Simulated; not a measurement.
Geometry optimisation of Ga(SbMe3)Me3 (C₆H₁₈GaSb).

```yaml
crystal:
  periodic: [false, false, false]
  atoms:
    - {symbol: Ga, position_ang: [0.006820, 0.002340, -1.985400]}
    - {symbol: Sb, position_ang: [-0.018240, -0.019200, 0.987510]}
    - {symbol: C, position_ang: [1.108730, 1.459250, 2.091740]}
    - {symbol: C, position_ang: [-1.837030, 0.233440, 2.131460]}
    - {symbol: C, position_ang: [0.699810, -1.704920, 2.137020]}
    - {symbol: H, position_ang: [0.984640, 1.299680, 3.157110]}
    - {symbol: H, position_ang: [0.757690, 2.451520, 1.829680]}
    - {symbol: H, position_ang: [2.158610, 1.378380, 1.832470]}
    - {symbol: H, position_ang: [-2.300950, 1.177470, 1.867590]}
    - {symbol: H, position_ang: [-2.523940, -0.573140, 1.899240]}
    - {symbol: H, position_ang: [-1.610920, 0.223430, 3.192150]}
    - {symbol: H, position_ang: [0.112750, -2.583320, 1.892840]}
    - {symbol: H, position_ang: [1.737940, -1.894870, 1.887750]}
    - {symbol: H, position_ang: [0.613750, -1.494480, 3.197110]}
    - {symbol: C, position_ang: [2.039860, 0.011580, -2.138260]}
    - {symbol: H, position_ang: [2.378210, -0.050210, -3.177930]}
    - {symbol: H, position_ang: [2.485180, -0.838360, -1.608910]}
    - {symbol: H, position_ang: [2.472780, 0.926310, -1.718100]}
    - {symbol: C, position_ang: [-1.012370, 1.759510, -2.153950]}
    - {symbol: H, position_ang: [-1.105650, 2.086160, -3.195180]}
    - {symbol: H, position_ang: [-0.509650, 2.568650, -1.612010]}
    - {symbol: H, position_ang: [-2.029740, 1.677470, -1.755360]}
    - {symbol: C, position_ang: [-1.000820, -1.760480, -2.165180]}
    - {symbol: H, position_ang: [-1.969540, -1.718900, -1.654020]}
    - {symbol: H, position_ang: [-0.434250, -2.592230, -1.731250]}
    - {symbol: H, position_ang: [-1.203670, -2.025070, -3.208140]}
basis:
  gaussian: {orbitals: def2-SVP}
hamiltonian: {xc: pbe, dispersion: d4}
scf: {lower_state_search: "off"}
output: {orbitals: {seedname: orbitals}}
relax: {f_tol: 0.03, max_steps: 70}
```

```sh
$ dft run in.yaml --threads 4 --pin off --events-out ev --progress --plain --max-ram 6963MiB
```

Shortened log:

```
Functional definition: PBE
mean field -65402.23433619 eV, -2403.4877806283 hartree, gradient 2.3e-6 eV, S^2 0.000000; 0 other end points of the search recorded, 0 dependent functions left out
relax step   1: F+E_penalty+E_count = -65402.91980711 eV  Δ(F+E_penalty+E_count) = +0.000e0 eV  max|allowed force component| = 7.550e-1 eV/Å  Δτ_max = 0.0000 Å  (20 SCF iters, accepted)
mean field -65402.36506126 eV, -2403.4925846862 hartree, gradient 8.8e-7 eV, S^2 0.000000; 0 other end points of the search recorded, 0 dependent functions left out
relax step   2: F+E_penalty+E_count = -65403.06100679 eV  Δ(F+E_penalty+E_count) = -1.412e-1 eV  max|allowed force component| = 3.487e-1 eV/Å  Δτ_max = 0.1267 Å  (19 SCF iters, accepted)
mean field -65402.38281707 eV, -2403.4932371999 hartree, gradient 2.6e-6 eV, S^2 0.000000; 0 other end points of the search recorded, 0 dependent functions left out
relax step   3: F+E_penalty+E_count = -65403.07760077 eV  Δ(F+E_penalty+E_count) = -1.659e-2 eV  max|allowed force component| = 5.170e-1 eV/Å  Δτ_max = 0.0855 Å  (18 SCF iters, accepted)
mean field -65402.38212247 eV, -2403.4932116738 hartree, gradient 2.4e-6 eV, S^2 0.000000; 0 other end points of the search recorded, 0 dependent functions left out
relax step   4: F+E_penalty+E_count = -65403.07378388 eV  Δ(F+E_penalty+E_count) = +3.817e-3 eV  max|allowed force component| = 6.144e-1 eV/Å  Δτ_max = 0.0706 Å  (18 SCF iters, rejected (line search))
mean field -65402.39893494 eV, -2403.4938295209 hartree, gradient 2.3e-6 eV, S^2 0.000000; 0 other end points of the search recorded, 0 dependent functions left out
relax step   5: F+E_penalty+E_count = -65403.09154352 eV  Δ(F+E_penalty+E_count) = -1.394e-2 eV  max|allowed force component| = 2.892e-2 eV/Å  Δτ_max = 0.0218 Å  (20 SCF iters, accepted)
Total energy: -65403.09159779 eV, -2403.5192844112 hartree
Atom 0 at     0.002183    -0.004873    -1.834389 Å, force     0.001419     0.002257    -0.028918 eV/Å
Atom 1 at    -0.012967    -0.009274     1.024857 Å, force    -0.000141    -0.000881    -0.008161 eV/Å
Atom 2 at     1.143782     1.510499     2.068956 Å, force     0.000299     0.001257     0.017461 eV/Å
Atom 3 at    -1.889300     0.242813     2.099642 Å, force    -0.003334    -0.000934     0.018978 eV/Å
Atom 4 at     0.725534    -1.749465     2.104465 Å, force     0.001448    -0.003498     0.018669 eV/Å
Atom 5 at     1.053129     1.384686     3.165274 Å, force    -0.006311    -0.008685    -0.010513 eV/Å
Atom 6 at     0.771759     2.510847     1.775836 Å, force    -0.001742     0.004239     0.001423 eV/Å
Atom 7 at     2.205534     1.422714     1.768882 Å, force     0.003401    -0.000275     0.001476 eV/Å
Atom 8 at    -2.350726     1.202314     1.797199 Å, force    -0.001251     0.003596     0.001527 eV/Å
Atom 9 at    -2.574076    -0.583505     1.828630 Å, force    -0.001028    -0.002036     0.001985 eV/Å
Atom 10 at    -1.714981     0.239861     3.193140 Å, force     0.010834    -0.001323    -0.012696 eV/Å
Atom 11 at     0.120537    -2.632067     1.821383 Å, force    -0.001579    -0.001606     0.002042 eV/Å
Atom 12 at     1.778682    -1.931728     1.816832 Å, force     0.003714     0.000058     0.001314 eV/Å
Atom 13 at     0.659930    -1.586235     3.197707 Å, force    -0.004440     0.010321    -0.012670 eV/Å
Atom 14 at     1.995926     0.004533    -2.077939 Å, force    -0.022907    -0.009607     0.007589 eV/Å
Atom 15 at     2.234852    -0.009688    -3.163394 Å, force    -0.003720     0.002998     0.007663 eV/Å
Atom 16 at     2.479039    -0.886384    -1.625936 Å, force     0.006564     0.005392    -0.007718 eV/Å
Atom 17 at     2.466289     0.913567    -1.650019 Å, force     0.011158     0.000335    -0.004336 eV/Å
Atom 18 at    -0.993727     1.719424    -2.096460 Å, force     0.019432    -0.015213     0.007542 eV/Å
Atom 19 at    -1.072755     1.938524    -3.183307 Å, force    -0.001203    -0.005180     0.007595 eV/Å
Atom 20 at    -0.473742     2.580311    -1.627426 Å, force    -0.007648     0.003266    -0.008016 eV/Å
Atom 21 at    -2.026618     1.672325    -1.694594 Å, force    -0.005885     0.009307    -0.004408 eV/Å
Atom 22 at    -0.984400    -1.729833    -2.120213 Å, force     0.004520     0.023406     0.006411 eV/Å
Atom 23 at    -2.002929    -1.708089    -1.680501 Å, force    -0.000196    -0.009147    -0.007997 eV/Å
Atom 24 at    -0.438756    -2.598692    -1.698377 Å, force    -0.005379    -0.010333    -0.005210 eV/Å
Atom 25 at    -1.102196    -1.912576    -3.210270 Å, force     0.003975     0.002287     0.008971 eV/Å
Dipole moment:    -0.003295    -0.000478     0.764658 e Å
Checks for a lower state left out: stability, starts, cluster_reference, orbital_swaps, neighbouring_geometries, increment
```

It took 17 s on 4 threads of Arm Neoverse V2 on a shared host.

In the def2 sets Sb takes a core potential; there is no spin–orbit coupling.
